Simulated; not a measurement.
Reaction (substitution at a C–C bond): `BCC(B)O` + `OBCl` → `BC(O)OBCl` + `BC`

Gas-phase electronic energies from the program, PBE0-D4/def2-TZVP geometries. CCSD(T)/CBS adds triple-zeta CCSD(T) − MP2 to the extrapolated MP2 energy (def2 sets, frozen cores). This one scheme is used for every species. DFT in def2-TZVPP. B3LYP here is the variant with VWN-RPA as its local correlation; programs differ in this. One conformer a species, not always the lowest. Close contacts that the SMILES don't draw, and that count in the energies: O···B 1.70 Å in `BC(O)OBCl`.

(1) Is it downhill or uphill in electronic energy at CCSD(T)/CBS, and by how much? (An estimate is asked.)

(2) What do these levels give: r2SCAN-D4, B3LYP-D4, ωB97M-V, B2PLYP, PBE0, B3LYP, HF/def2-TZVPP, MP2/def2-TZVPP, SCS-MP2/def2-TZVPP, SCS-MP2/def2-QZVPP, HF/CBS(def2), CCSD/CBS(def2)? (Best estimate.)

Largest T1 diagnostic among the species: 0.013.

## Answers

(1) Computed: Uphill: ΔE = +7.4 kcal/mol.

(2) Computed: r2SCAN-D4 4.5, B3LYP-D4 5.8, ωB97M-V 5.5, B2PLYP 5.6, PBE0 5.3, B3LYP 5.1, HF/def2-TZVPP 10.1, MP2/def2-TZVPP 6.6, SCS-MP2/def2-TZVPP 6.5, SCS-MP2/def2-QZVPP 7.3, HF/CBS(def2) 10.2, CCSD/CBS(def2) 8.3 kcal/mol.

From PBE to PBE0 (25 % exact exchange), in def2-TZVPP and without D4, ΔE moves by +1.8 kcal/mol. In def2-TZVPP, CCSD(T) changes the Hartree–Fock value by −3.9 kcal/mol (the triples alone add −1.0 kcal/mol) and MP2 changes it by −3.5 kcal/mol.

Wall-clock times of runs on species here (5 to 13 atoms): PBE0-D4/def2-TZVPP single point (4 runs), 0.95 to 2.1 s each on 2 to 4 threads; CCSD(T)/def2-QZVPP single point (2 runs), 6.5 s to 4.8 min each on 2 threads, plus one NVIDIA H100 GPU for one of the runs. The processor was Arm Neoverse V2 (where recorded). Some hosts and some GPUs were shared with other jobs. The program was a development build.
